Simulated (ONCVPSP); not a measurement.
# How hard is this Th ONCV potential?

```
Element                 : Th (Z = 90)
Generator               : ONCVPSP 4.0.1
Type                    : optimised norm-conserving Vanderbilt (ONCV)
Functional              : LDA (Perdew-Wang 92)
Relativity              : scalar-relativistic
Frozen core             : [Xe] 4f14 5d10
Valence charge          : 12
Reference configuration : 6s2 6p6 6d2 7s1.75 7p0.25
Partial waves           : 6s+7s: rc 2.25 bohr, ncon 4, nbas 7, qcut 4.3 1/bohr, 2 projectors; 6p+7p: rc 3.05 bohr, ncon 4, nbas 7, qcut 4.4 1/bohr, 2 projectors; 6d: rc 3.10 bohr, ncon 4, nbas 8, qcut 3.2 1/bohr, 1 projector; f scattering state at 0.26 Ha: rc 2.70 bohr, ncon 3, nbas 7, qcut 4.6 1/bohr, 1 projector
Local potential         : polynomial inside 2.15 bohr (lpopt 4, dvloc0 6 Ha)
Core correction         : none
```

In the f channel the program set the typed energies aside and used -0.159 Ha.

Question: For each optimised wave give the share of its norm inside rc, the residual kinetic energy above qcut (Ha) and the cutoffs (Ha) for errors of 10, 1, 0.1 and 0.01 mHa per electron.

Answer:

| wave | norm inside rc | residual KE | 10 mHa | 1 mHa | 0.1 mHa | 0.01 mHa |
| --- | --- | --- | --- | --- | --- | --- |
| 6s | 0.922 | 4.6e-04 | 6.4 | 8.7 | 21.1 | 27.0 |
| 7s | 0.066 | 3.5e-04 | 5.4 | 8.3 | 14.2 | 28.4 |
| 6p | 0.955 | 2.2e-07 | 3.4 | 4.5 | 5.2 | 6.0 |
| 7p | 0.055 | 1.1e-06 | 2.4 | 3.5 | 4.6 | 7.9 |
| 6d | 0.570 | 1.2e-04 | 3.1 | 4.2 | 5.6 | 13.5 |
| f projector 1 | 0.913 | 3.8e-03 | 9.7 | 25.0 | 50.6 | not reached |

The occupied waves need 8.7 Ha and 21 Ha for 1 and 0.1 mHa. The cutoffs count occupied waves only; projector 1 of the f channel, the hardest unoccupied one, needs 25 Ha at the loose tolerance. Its largest configuration-test error is +397 meV.

Run time: the ONCVPSP run behind this took 5.3 s of wall time on one thread (processor not recorded).
